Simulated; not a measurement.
Results of a calculation; reference values are marked as such.
Ba4+, 52 electrons, occupied as [Kr] 4d10 5s2 5p4. Level of theory: Dirac Kohn-Sham, SOGGA, spin-unpolarised, spherical densities, point nucleus; open shells fill j = l - 1/2 first (a radial shooting solver on a logarithmic mesh with Libxc functionals).

Normalised radial functions P(r) = r R(r) (large component), r in bohr:

| r | 4d5/2 | 5p1/2 | 5p3/2 |
|---|---|---|---|
| 0.002371 | 0.0000 | 0.0052 | 0.0022 |
| 0.003594 | 0.0001 | 0.0093 | 0.0048 |
| 0.005447 | 0.0004 | 0.0169 | 0.0104 |
| 0.008258 | 0.0014 | 0.0310 | 0.0216 |
| 0.01252 | 0.0044 | 0.0562 | 0.0433 |
| 0.01898 | 0.0134 | 0.0973 | 0.0810 |
| 0.029 | 0.0395 | 0.1550 | 0.1381 |
| 0.04395 | 0.1049 | 0.2061 | 0.1956 |
| 0.06663 | 0.2450 | 0.1919 | 0.1990 |
| 0.101 | 0.4732 | 0.0361 | 0.0656 |
| 0.1531 | 0.6786 | -0.2225 | -0.1909 |
| 0.2321 | 0.5467 | -0.2864 | -0.2953 |
| 0.3518 | -0.1663 | 0.1026 | 0.0506 |
| 0.5376 | -1.0434 | 0.4726 | 0.4592 |
| 0.815 | -1.1748 | 0.0389 | 0.1085 |
| 1.235 | -0.6174 | -0.7351 | -0.6718 |
| 1.873 | -0.1493 | -0.8213 | -0.8349 |
| 2.839 | -0.0126 | -0.3290 | -0.3628 |
| 4.303 | -0.0002 | -0.0426 | -0.0516 |

4d5/2: eigenvalue -127.63 eV, 1 radial node at r = 0.326 bohr, <r> = 0.802 bohr, 90 % of the charge inside 1.21 bohr. 5p1/2: eigenvalue -55.505 eV, 3 radial nodes at r = 0.107, 0.324, 0.831 bohr, <r> = 1.73 bohr, 90 % of the charge inside 2.49 bohr. 5p3/2: eigenvalue -53.006 eV, 3 radial nodes at r = 0.113, 0.338, 0.864 bohr, <r> = 1.80 bohr, 90 % of the charge inside 2.57 bohr.

The run behind this took 0.2 s of wall time on one thread (processor not recorded).
